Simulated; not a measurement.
Task: The table gives one normalised radial function P(r) = r R(r) of Po20+ in [Kr] 4d10 4f14 5s2 5p2 (r in bohr). All-electron calculation, non-relativistic Kohn-Sham, PBE, spin-unpolarised, spherical densities, point nucleus; relativity is left out, which matters for an element this heavy. Program: a radial shooting solver on a logarithmic mesh with Libxc functionals.

| r | P |
|---|---|
| 0.0006843 | 0.0425 |
| 0.001013 | 0.0611 |
| 0.001511 | 0.0874 |
| 0.002254 | 0.1221 |
| 0.003362 | 0.1647 |
| 0.005016 | 0.2103 |
| 0.007483 | 0.2444 |
| 0.01116 | 0.2382 |
| 0.01652 | 0.1528 |
| 0.02465 | -0.0447 |
| 0.03677 | -0.2998 |
| 0.05485 | -0.3939 |
| 0.08183 | -0.0578 |
| 0.1221 | 0.4977 |
| 0.1821 | 0.3458 |
| 0.2695 | -0.5986 |
| 0.4021 | -0.5652 |
| 0.5998 | 0.8780 |
| 0.8948 | 1.2930 |
| 1.335 | 0.4324 |
| 1.991 | 0.0309 |

Which n and l does it have? It may be an empty orbital.

Result: n = 5, l = 0: the number of nodes gives n - l - 1 = 4, the rise at small r (about r^(l+1)) gives l, and the extent must fit the shell. The curve is that of 5s. 5s: eigenvalue -535.84 eV, 4 radial nodes at r = 0.0229, 0.0852, 0.212, 0.477 bohr, <r> = 0.815 bohr, 90 % of the charge inside 1.14 bohr.

Run time: the run behind this took 4.9 s (wall time) on one thread (processor not recorded).
